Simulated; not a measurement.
Input (RI-MP2/cc-pVTZ): A basis named .json is the Basis Set Exchange file of that set.

Input:
```yaml
crystal:
  periodic: [false, false, false]
  atoms:
    - {symbol: Ga, position_ang: [0.26721232, -0.24668693, -0.31335001]}
    - {symbol: F, position_ang: [-1.59772289, -0.19658130, 0.23182836]}
    - {symbol: F, position_ang: [-0.62546003, 1.47894354, -0.25813325]}
    - {symbol: F, position_ang: [1.30278495, -0.43266281, 1.10562158]}
basis:
  gaussian:
    orbitals: cc-pVTZ
    fitting: {mean_field: def2-universal-jkfit, correlation: cc-pVTZ-RIFIT.json}
magnetization: {spin_polarized: true, initial_magnetization: 2}
correlation: {method: mp2, electrons: outside_noble_gas}
```

End of the output:

```
WARN dft: RAYON_NUM_THREADS=1 ignored (pool sized by the plan → 1); use --threads N
Functional definition: HF
integrals: 0.07 GiB planned
497 factors; integrals over basis functions are off by at most 9.0e-1 eV
409 factors; integrals over basis functions are off by at most 1.3e2 eV
mean field: 0.42 GiB planned
mean field evaluation 1: about -60451.6474 eV, gradient 2.6e1 eV
mean field evaluation 2: about -60453.6400 eV, gradient 1.9e1 eV
mean field evaluation 4: about -60454.6977 eV, gradient 1.2e0 eV
mean field evaluation 8: about -60454.7276 eV, gradient 5.6e-2 eV
mean field evaluation 16: about -60454.7276 eV, gradient 4.6e-3 eV
mean field evaluation 32: about -60454.7146 eV, gradient 3.0e0 eV
mean field evaluation 64: about -60454.8252 eV, gradient 2.8e-1 eV
mean field -60454.82700223 eV, -2221.6739145784 hartree, gradient 3.0e-6 eV, S^2 2.020315; 7 other end points of the search recorded, 0 dependent functions left out
17 core orbitals not correlated, not the lowest: weight in the atoms' cores, before any rotation towards them, 0.949 or more for the frozen orbitals, at most 0.044 for the correlated occupied ones
reference -60454.82700223 eV, -2221.6739145784 hartree; 13, 11 occupied and 103, 105 virtual orbitals, 409 factors
second order -21.53620572 eV of doubles, -0.00000000 eV of singles
Total energy: -60476.36320795 eV, -2222.4653555410 hartree
```
